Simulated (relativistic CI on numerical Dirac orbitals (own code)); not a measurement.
## Calculated levels, Pa⁵⁹⁺

These numbers are calculated, not measured: Dirac-Coulomb-Breit CI, separate exchange-only KLI orbitals for each configuration, model QED (radiative potential, 1s self-energy scaled to tabulated hydrogen-like ionisation energies), unscaled Slater integrals (own radial code, finite nucleus).

Configurations in the expansion (outside the closed core [Ar] 3d10): 4s2 4p2, 4s 4p3, 4s2 4p 4d, 4p4, 4s2 4d2, 4s2 4p 4f, 4s 4p2 4d, 4s2 4f2, 4s 4p2 4f, 4p2 4d2, 4s2 4d 4f, 4p3 4d, 4s 4p 4d2, 4p2 4f2, 4p3 4f, 4s 4p 4d 4f. Levels of other configurations are missing.

The lowest level is 4s2 4p2 3P_0, with 68 % of that term; Hund's rules for 4s2 4p2 give 3P with J = 0, in agreement.

```csv
No.,Configuration,Term,J,E (eV),%,Lifetime (s)
1,4s2 4p2,3P,0,0.00,68,
2,4s2 4p2,3P,1,287.22,100,6.99e-09
3,4s2 4p2,1D,2,293.02,65,8.17e-08
4,4s 4p3(2P°),3P°,2,431.30,48,1.97e-11
5,4s 4p3(2D°),3D°,1,451.63,31,4.78e-13
6,4s2 4p 4d,3F°,2,501.81,75,2.59e-11
7,4s2 4p 4d,3D°,1,529.06,49,1.24e-13
8,4s2 4p 4d,3P°,2,575.69,47,1.13e-12
9,4s2 4p 4d,3F°,3,576.96,50,1.53e-12
10,4s2 4p2,3P,2,584.74,65,1.83e-09
11,4s2 4p2,1S,0,597.32,68,1.69e-09
12,4s 4p2(1S)<2S> 4d,3D,1,647.51,45,8.59e-12
13,4s 4p2(1S)<2S> 4d,3D,2,652.98,30,8.60e-12
14,4s 4p3(2D°),3D°,2,712.34,49,1.04e-12
15,4s 4p2(1S)<2S> 4d,3D,3,717.75,36,1.44e-12
16,4s 4p3(2D°),3D°,3,724.99,97,1.32e-12
17,4s 4p2(3P)<4P> 4d,3F,2,728.98,27,1.35e-12
18,4s 4p3(2P°),3P°,0,732.82,95,6.55e-13
19,4s 4p3(2P°),3P°,1,743.95,43,3.88e-13
20,4s 4p3(2D°),1D°,2,745.83,70,2.69e-13
21,4s 4p3(4S°),3S°,1,748.27,37,1.99e-13
22,4s2 4p 4f,3G,3,806.79,72,1.86e-12
23,4s2 4p 4d,3D°,2,812.20,49,1.40e-13
24,4s2 4p 4d,3F°,3,814.17,47,2.05e-13
25,4s2 4p 4d,3P°,0,814.63,95,1.75e-13
26,4s2 4p 4d,3P°,1,814.67,54,1.65e-13
27,4s2 4p 4f,3F,2,815.37,46,1.87e-12
28,4s2 4p 4f,3D,3,830.28,52,2.26e-12
29,4s2 4p 4f,3G,4,830.56,42,3.03e-12
30,4s2 4p 4d,3F°,4,857.23,99,3.95e-09
31,4s2 4p 4d,3P°,2,864.78,44,1.97e-12
32,4s2 4p 4d,3D°,3,881.85,62,5.88e-13
33,4s2 4p 4d,1P°,1,886.18,63,9.19e-13
34,4p4,3P,2,888.21,58,3.26e-13
35,4p4,1S,0,899.33,55,3.41e-13
36,4s 4p2(3P)<4P> 4d,5D,0,921.51,81,2.97e-12
37,4s 4p2(3P)<4P> 4d,5D,1,921.69,51,7.45e-12
38,4s 4p2(3P)<4P> 4d,5F,2,922.61,43,1.43e-12
39,4s 4p2(3P)<4P> 4d,5F,3,926.49,43,5.74e-12
40,4s 4p2(1D)<2D> 4d,3G,4,938.18,31,1.41e-11
41,4s 4p2(3P)<2P> 4d,3F,2,948.29,64,3.50e-13
42,4s 4p2(3P)<4P> 4d,3D,3,953.00,31,1.90e-13
43,4s 4p2(1D)<2D> 4d,3P,1,954.03,21,1.94e-13
44,4s 4p2(1S)<2S> 4f,3F°,2,954.85,44,1.23e-12
45,4s 4p2(1D)<2D> 4d,3D,2,955.42,30,1.55e-13
46,4s 4p2(1S)<2S> 4f,3F°,3,956.39,29,1.62e-12
47,4s 4p2(3P)<2P> 4d,3D,1,957.32,39,2.09e-13
48,4s 4p2(1D)<2D> 4d,3G,3,958.04,39,2.22e-13
49,4s 4p2(1D)<2D> 4d,3D,1,974.85,44,1.09e-13
50,4s 4p2(1S)<2S> 4f,3F°,4,975.01,38,2.55e-12
51,4s 4p2(1D)<2D> 4d,3P,0,979.21,72,1.23e-13
52,4s 4p2(3P)<2P> 4d,3F,2,979.30,33,1.05e-13
53,4s 4p2(3P)<4P> 4d,5D,4,979.44,47,5.36e-11
54,4s 4p2(3P)<4P> 4f,3G°,3,979.96,26,2.27e-12
55,4s 4p2(1D)<2D> 4d,3G,5,994.05,61,3.41e-11
56,4s 4p2(3P)<4P> 4d,3P,2,995.11,36,9.40e-13
57,4s 4p2(3P)<4P> 4d,3F,3,1003.02,42,8.93e-13
58,4s 4p2(1D)<2D> 4d,3D,3,1009.31,61,6.45e-13
59,4s 4p2(3P)<4P> 4d,3P,1,1009.87,38,8.06e-13
60,4s 4p2(1D)<2D> 4d,1G,4,1012.21,41,1.11e-12
61,4s 4p2(1D)<2D> 4d,1D,2,1013.08,33,7.53e-13
62,4s 4p2(3P)<2P> 4d,3D,3,1019.20,42,2.65e-13
63,4s 4p2(3P)<2P> 4d,3F,4,1021.34,55,3.80e-13
64,4s 4p2(3P)<4P> 4d,3D,1,1022.51,40,5.16e-13
65,4s 4p3(2P°),3P°,2,1027.04,50,3.07e-13
66,4s 4p2(1D)<2D> 4d,3S,1,1031.02,29,4.45e-13
67,4s 4p2(3P)<4P> 4d,3P,0,1031.87,49,5.47e-13
68,4s 4p2(1D)<2D> 4d,3D,2,1032.76,43,3.00e-13
69,4s 4p2(1D)<2D> 4d,1F,3,1034.79,44,2.68e-13
70,4s 4p2(3P)<2P> 4d,3P,2,1037.92,41,2.09e-13
```

Energies count from the lowest computed level; ° marks odd parity; lifetimes are radiative, by E1, M1, E2, M2 decay to levels of this space only. Percentages are summed over parent terms; the parents shown are those of the largest component, closed shells are left out there, and <> holds an intermediate term.

The mean weight of the leading LS term, summed over parents, in these 70 levels is 51 %, and that of the leading jj configuration (from the same eigenvectors) 96 %, so jj coupling describes them better and the LS labels are nominal.

At this charge energies of transitions that change n are usually good to better than 1 %, and those within a shell (Δn = 0) to a few per cent.

LS names give the leading component of a level, which can be under half, so a name can repeat, a term be missing and a line seem to break the LS rules.

The run behind this took 1.8 s on one thread (processor not recorded).
